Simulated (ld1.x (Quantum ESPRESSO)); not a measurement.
## Building the ultrasoft potential for Zn (Z = 30) (PBE, scalar-relativistic).

- Element: zinc
- Generator: ld1.x (Quantum ESPRESSO) 7.5
- Type: ultrasoft
- Functional: PBE
- Relativity: scalar-relativistic
- Frozen core: [Ar]
- Valence charge: 12
- Reference configuration: 3d10 4s2 4p0
- Partial waves: 4s (bound): rcut 1.65, rcutus 1.95 bohr; 4s channel at 0.2 Ry: rcut 1.65, rcutus 1.95 bohr; 4p (bound, empty): rcut 2.60, rcutus 3.15 bohr; 4p channel at 0.2 Ry: rcut 2.60, rcutus 3.15 bohr; 3d (bound): rcut 1.10, rcutus 1.20 bohr; 3d channel at -0.15 Ry: rcut 1.10, rcutus 1.20 bohr; 4f channel at 0.05 Ry: rcut 2.50, rcutus 2.90 bohr; 4f channel at 2.75 Ry: rcut 2.50, rcutus 2.90 bohr
- Local potential: all-electron potential smoothed inside 2.42 bohr (lloc = -1)
- Core correction: Bessel-smoothed model core, default radius (core density twice the valence density)
- Augmentation charge: PSQ, inside the norm-conserving radii

All-electron outer shells of the reference configuration (PBE, scalar-relativistic, ld1.x):

| shell | level (eV) | outermost node (bohr) | outermost maximum (bohr) |
| --- | --- | --- | --- |
| 3s | -129.23 | 0.28 | 0.59 |
| 3p | -83.40 | 0.25 | 0.59 |
| 3d | -10.14 | – | 0.57 |
| 4s | -5.98 | 0.85 | 2.09 |
| 4p | -1.12 | 0.92 | 3.08 |

(1) Estimate the cutoffs (Ry, on a coarse ladder) from which the occupation-weighted sum of valence levels, in a spherical-Bessel basis at the reference potential, stays within 10 and 1 mRy of its value at 400 Ry.

(2) Does the potential have ghost states?

(3) Is the overlap operator S = 1 + Σ q|β⟩⟨β| positive definite (Bessel basis up to 400 Ry)?

(4) Which valence shell sets the plane-wave cutoff?

(5) Tests: 3d10 4s1 4p0; 3d10 4s0 4p0; 3d9 4s0 4p0; 3d9 4s2 4p0; 3d10 4s0 4p2; 3d9 4s2 4p1; 3d10 4s1.5 4p0. Which has the largest error in its energy relative to the reference configuration, and how large is it?

Results:

(1) 100 Ry and 180 Ry.

(2) No extra level below or beside the all-electron valence levels (s, p, d, f tested).

(3) Yes: its lowest eigenvalue is 0.41 (s channel).

(4) 3d: its level needs 100 Ry to come within 1 mRy, against 8 Ry for 4s.

(5) 3d9 4s0 4p0, with -297 meV (all-electron minus pseudo) on +68.86 eV.

Timing: the calculation behind this took 2.2 s (wall time) on one thread (processor not recorded).
